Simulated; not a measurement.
## (HSiO1.5)20 cage, dodecahedron (charge 0, multiplicity 1)

Calculation: PBE0-D3(BJ)/def2-SVP // PBE-D3(BJ)/def2-SVP.

```
Item                  Result
-------------  -------------
HOMO                -9.08 eV
dipole moment         0.12 D
LUMO                 0.85 eV
HOMO–LUMO gap        9.92 eV
total energy   -8053.4206 Ha
```

Bonds (Å): Si1–O21 1.664, Si1–O22 1.656, Si1–O23 1.659, Si1–H51 1.484, Si2–O21 1.659, Si2–O24 1.659, Si2–O25 1.665, Si2–H52 1.487, Si3–O22 1.658, Si3–O26 1.664, Si3–O27 1.654, Si3–H53 1.488, Si4–O26 1.660, Si4–O28 1.663, Si4–O29 1.656, Si4–H54 1.490, Si5–O24 1.661, Si5–O28 1.666, Si5–O30 1.657, Si5–H55 1.487, Si6–O23 1.654, Si6–O31 1.656, Si6–O32 1.668, Si6–H56 1.487, Si7–O25 1.661, Si7–O33 1.653, Si7–O34 1.659, Si7–H57 1.490, Si8–O31 1.654, Si8–O33 1.657, Si8–O35 1.664, Si8–H58 1.484, Si9–O27 1.657, Si9–O36 1.657, Si9–O37 1.656, Si9–H59 1.483, Si10–O32 1.664, Si10–O36 1.654, Si10–O38 1.660, Si10–H60 1.490, Si11–O29 1.659, Si11–O39 1.659, Si11–O40 1.656, Si11–H61 1.485, Si12–O37 1.651, Si12–O39 1.657, Si12–O41 1.656, Si12–H62 1.489, Si13–O30 1.662, Si13–O42 1.658, Si13–O43 1.660, Si13–H63 1.484, Si14–O40 1.655, Si14–O42 1.658, Si14–O44 1.662, Si14–H64 1.488, Si15–O34 1.662, Si15–O43 1.659, Si15–O45 1.659, Si15–H65 1.488, Si16–O35 1.662, Si16–O46 1.660, Si16–O47 1.658, Si16–H66 1.486, Si17–O45 1.660, Si17–O46 1.657, Si17–O48 1.665, Si17–H67 1.486, Si18–O38 1.665, Si18–O47 1.659, Si18–O49 1.655, Si18–H68 1.488, Si19–O41 1.660, Si19–O49 1.658, Si19–O50 1.659, Si19–H69 1.484, Si20–O44 1.658, Si20–O48 1.661, Si20–O50 1.655, Si20–H70 1.490. Bond angles (°): O21–Si1–O22 109.2, O21–Si1–O23 109.7, O21–Si1–H51 109.9, O22–Si1–O23 110.8, O22–Si1–H51 108.8, O23–Si1–H51 108.4, O21–Si2–O24 108.5, O21–Si2–O25 108.5, O21–Si2–H52 110.8, O24–Si2–O25 110.6, O24–Si2–H52 107.5, O25–Si2–H52 111.0, O22–Si3–O26 109.7, O22–Si3–O27 108.8, O22–Si3–H53 108.8, O26–Si3–O27 109.7, O26–Si3–H53 111.1, O27–Si3–H53 108.7, O26–Si4–O28 108.5, O26–Si4–O29 109.6, O26–Si4–H54 110.6, O28–Si4–O29 109.2, O28–Si4–H54 111.0, O29–Si4–H54 107.9, O24–Si5–O28 110.3, O24–Si5–O30 108.2, O24–Si5–H55 107.7, O28–Si5–O30 108.9, O28–Si5–H55 111.1, O30–Si5–H55 110.6, O23–Si6–O31 108.9, O23–Si6–O32 109.2, O23–Si6–H56 109.3, O31–Si6–O32 110.6, O31–Si6–H56 108.0, O32–Si6–H56 110.8, O25–Si7–O33 109.0, O25–Si7–O34 108.4, O25–Si7–H57 111.1, O33–Si7–O34 109.8, O33–Si7–H57 108.3, O34–Si7–H57 110.3, O31–Si8–O33 111.3, O31–Si8–O35 108.5, O31–Si8–H58 108.5, O33–Si8–O35 110.2, O33–Si8–H58 107.9, O35–Si8–H58 110.6, O27–Si9–O36 110.5, O27–Si9–O37 108.7, O27–Si9–H59 108.3, O36–Si9–O37 110.8, O36–Si9–H59 107.9, O37–Si9–H59 110.6, O32–Si10–O36 109.6, O32–Si10–O38 108.8, O32–Si10–H60 110.7, O36–Si10–O38 109.3, O36–Si10–H60 107.8, O38–Si10–H60 110.6, O29–Si11–O39 110.3, O29–Si11–O40 110.6, O29–Si11–H61 107.5, O39–Si11–O40 108.5, O39–Si11–H61 111.3, O40–Si11–H61 108.6, O37–Si12–O39 109.5, O37–Si12–O41 109.6, O37–Si12–H62 109.0, O39–Si12–O41 108.8, O39–Si12–H62 110.1, O41–Si12–H62 109.9, O30–Si13–O42 110.1, O30–Si13–O43 109.2, O30–Si13–H63 109.4, O42–Si13–O43 110.3, O42–Si13–H63 108.5, O43–Si13–H63 109.3, O40–Si14–O42 108.9, O40–Si14–O44 110.2, O40–Si14–H64 108.4, O42–Si14–O44 109.0, O42–Si14–H64 109.2, O44–Si14–H64 111.2, O34–Si15–O43 109.4, O34–Si15–O45 109.7, O34–Si15–H65 111.2, O43–Si15–O45 108.2, O43–Si15–H65 109.9, O45–Si15–H65 108.4, O35–Si16–O46 109.6, O35–Si16–O47 109.1, O35–Si16–H66 110.3, O46–Si16–O47 110.4, O46–Si16–H66 108.8, O47–Si16–H66 108.6, O45–Si17–O46 109.2, O45–Si17–O48 110.4, O45–Si17–H67 107.3, O46–Si17–O48 108.3, O46–Si17–H67 110.7, O48–Si17–H67 110.9, O38–Si18–O47 109.6, O38–Si18–O49 109.4, O38–Si18–H68 111.1, O47–Si18–O49 109.3, O47–Si18–H68 108.3, O49–Si18–H68 109.0, O41–Si19–O49 109.1, O41–Si19–O50 110.3, O41–Si19–H69 110.1, O49–Si19–O50 110.7, O49–Si19–H69 108.5, O50–Si19–H69 108.2, O44–Si20–O48 108.3, O44–Si20–O50 110.1, O44–Si20–H70 110.1, O48–Si20–O50 108.8, O48–Si20–H70 111.2, O50–Si20–H70 108.5, Si1–O21–Si2 140.6, Si1–O22–Si3 144.2, Si1–O23–Si6 145.0, Si2–O24–Si5 139.5, Si2–O25–Si7 139.0, Si3–O26–Si4 138.3, Si3–O27–Si9 144.9, Si4–O28–Si5 137.2, Si4–O29–Si11 144.7, Si5–O30–Si13 143.1, Si6–O31–Si8 148.8, Si6–O32–Si10 134.5, Si7–O33–Si8 149.4, Si7–O34–Si15 141.4, Si8–O35–Si16 142.4, Si9–O36–Si10 147.6, Si9–O37–Si12 155.1, Si10–O38–Si18 135.5, Si11–O39–Si12 146.4, Si11–O40–Si14 145.7, Si12–O41–Si19 146.1, Si13–O42–Si14 143.9, Si13–O43–Si15 143.1, Si14–O44–Si20 140.9, Si15–O45–Si17 138.7, Si16–O46–Si17 142.4, Si16–O47–Si18 142.7, Si17–O48–Si20 138.1, Si18–O49–Si19 143.1, Si19–O50–Si20 145.3.
Charge 0, spin multiplicity 1.
